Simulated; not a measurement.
Results of a calculation; reference values are marked as such.
Species: the seaborgium ion Sg+. Configuration: [Rn] 5f14 6d5 (not the ground configuration).

Code: a radial shooting solver on a logarithmic mesh with Libxc functionals. Model: Dirac Kohn-Sham, LDA (Slater exchange, Perdew-Wang correlation), spin-unpolarised, spherical densities, finite nucleus; open shells fill j = l - 1/2 first; Fermi nuclear charge, rms radius 5.97 fm (estimated from 0.836 A^(1/3) + 0.57 fm).

Energy parts (eV):
total: -1108202.23
kinetic: 1494027.49
electron-nucleus: -2988005.73
Hartree: 402349.35
exchange-correlation: -16573.33

Orbitals (lengths in bohr, moments of r in powers of bohr):
orbital  occ.  eigenvalue (eV)      <r^2>   <1/r>       <r^4>
1s1/2       2        -165004.9  0.0001707   162.4   8.846e-08
2s1/2       2        -32655.29   0.002449   42.67  0.00001103
2p1/2       2        -31733.97   0.001614   42.96   5.931e-06
2p3/2       4        -23771.76   0.002764   26.91  0.00001510
3s1/2       2        -8607.672    0.01603   15.17   0.0003939
3p1/2       2        -8165.155    0.01411   15.16   0.0003222
3p3/2       4        -6264.705    0.02009   10.88   0.0006326
3d3/2       4        -5567.265    0.01479   10.78   0.0003854
3d5/2       6        -5220.505    0.01634   10.07   0.0004607
4s1/2       2        -2376.444    0.07247   6.493    0.007515
4p1/2       2        -2164.575    0.07078   6.404    0.007336
4p3/2       4        -1635.175    0.09558   4.939     0.01322
4d3/2       4        -1302.156    0.09172   4.773     0.01281
4d5/2       6        -1211.895    0.09900   4.519     0.01486
4f5/2       6        -773.0378    0.08681   4.297     0.01286
4f7/2       8        -747.1287    0.09007   4.203     0.01378
5s1/2       2        -580.3372     0.2871   2.984      0.1148
5p1/2       2        -488.8445     0.3013   2.878      0.1285
5p3/2       4        -343.6438     0.4067   2.307      0.2345
5d3/2       4        -209.9136     0.4749   2.094      0.3351
5d5/2       6        -188.8241     0.5158   1.989      0.3962
6s1/2       2         -95.4608      1.316   1.266       2.477
6p1/2       2         -65.8522      1.579   1.145       3.683
6p3/2       4         -40.9194      2.383  0.8941       8.585
5f5/2       6         -36.7321     0.8689   1.540       1.417
5f7/2       8         -33.0290     0.9228   1.495       1.624
6d3/2       4         -10.7778      5.646  0.5896       58.40
6d5/2       1          -9.3765      6.640  0.5421       81.33

The highest occupied level is 6d5/2 at -9.377 eV. The electron density at the nucleus is 2.043e+07 e/bohr^3. Summed over all electrons, <r^2> = 68.13 bohr^2, which gives a Langevin (diamagnetic) susceptibility term of -54 x 10^-6 cm^3/mol. The density falls to 0.001 e/bohr^3 at r = 4.29 bohr.

Time and hardware: the run behind this took 0.28 s (wall time) on one thread (processor not recorded).
